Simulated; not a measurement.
Species: Og. Configuration: [Rn] 5f14 6d10 7s2 7p6 (a chosen configuration; the ground configuration is not known). Method: non-relativistic Kohn-Sham, r2SCAN, spin-polarised, spherical densities, point nucleus; meta-GGA in the generalised Kohn-Sham scheme; relativity is left out, which matters for an element this heavy; computed with a radial shooting solver on a logarithmic mesh with Libxc functionals.

Radial electron density D(r) = 4 pi r^2 rho(r):

r (bohr),D(r) (e/bohr)
0.001509,23.97
0.001771,31.03
0.002078,39.76
0.002419,49.73
0.002839,62.05
0.003332,76.13
0.00391,91.60
0.004552,106.9
0.005342,122.7
0.006268,136.7
0.007356,147.5
0.008564,153.5
0.01005,154.9
0.01179,152.2
0.01384,147.9
0.01624,146.1
0.01891,150.7
0.02219,164.7
0.02604,186.9
0.03056,210.8
0.03557,226.6
0.04174,229.4
0.04899,219.3
0.05749,207.6
0.06692,207.4
0.07853,221.8
0.09216,236.4
0.1082,231.1
0.1259,206.1
0.1478,181.8
0.1734,181.4
0.2035,192.1
0.2369,179.8
0.278,134.9
0.3262,91.24
0.3828,80.78
0.4492,90.52
0.523,87.87
0.6137,66.07
0.7202,43.52
0.8452,32.62
0.9839,28.59
1.155,23.10
1.355,15.65
1.59,9.591
1.851,6.582
2.172,5.242
2.549,4.234
2.992,3.003
3.483,1.828
4.087,0.8895
4.796,0.3472
5.628,0.1066
6.552,0.02735
7.689,0.004976
9.023,0.0006628

D(r) has 5 maxima, at r = 0.00973, 0.0398, 0.0967, 0.208, 0.475 bohr, and minima at 0.0159, 0.0623, 0.160, 0.371 bohr, inside which lie 1.87, 11.35, 32.00, 61.90 electrons.

Run time: the run behind this took 0.79 s of wall time on one thread (processor not recorded).
